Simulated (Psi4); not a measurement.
Intended: CH4N, charge -1, singlet, geometry from GFN2-xTB (a gas-phase anion, which may not be bound at this level), CCSD/pcseg-1 (Psi4).

The Psi4 input:
```
memory 2 GB

molecule mol {
-1 1
C 
N  1 1.565855
H  2 1.026490 1 104.531938
H  2 1.026490 3 104.409292 1 -109.525755
H  1 1.147631 2 101.420203 3 73.035984
H  1 1.147631 5 101.608587 2 -104.342471
}

set {
  basis pcseg-1
  reference rhf
  e_conv df
}

energy('ccsd')
print_variables()
```

The log (banner, timings and long lists left out):

```
Error: option E_CONV is not contained in the list of available options.

Error: option E_CONV is not contained in the list of available options.

Did you mean?

Did you mean?

Traceback (most recent call last):
  File "psi4", line 375, in <module>
  File "<string>", line 27, in <module>

RuntimeError:
Fatal Error: E_CONV is not a valid option.
The most recent 5 function calls were:

psi::PsiException::PsiException(std::__cxx11::basic_string<char, std::char_traits<char>, std::allocator<char> >, char const*, int)

Printing out the relevant lines from the Psithon --> Python processed input file:
    H  1 1.147631 5 101.608587 2 -104.342471
    ""","mol")
    core.IO.set_default_namespace("mol")
    core.set_global_option("BASIS", "pcseg-1")
    core.set_global_option("REFERENCE", "rhf")
--> core.set_global_option("E_CONV", "df")
    energy('ccsd')
    print_variables()

!----------------------------------------------------------------------------------!
!                                                                                  !
! Fatal Error: E_CONV is not a valid option.                                       !
! The most recent 5 function calls were:                                           !
! psi::PsiException::PsiException(std::__cxx11::basic_string<char,                 !
!     std::char_traits<char>, std::allocator<char> >, char const*, int)            !
!                                                                                  !
!----------------------------------------------------------------------------------!
```

Task: What went wrong, and how is it mended?

Result: An option was typed that Psi4 doesn't have. The program stops before any SCF cycle: `Fatal Error: E_CONV is not a valid option.`. Mend: drop it, or use the name from the manual with a value that fits.
```diff
   reference rhf
-  e_conv df
 }
```
The mended run converges to -94.83744 Eh.
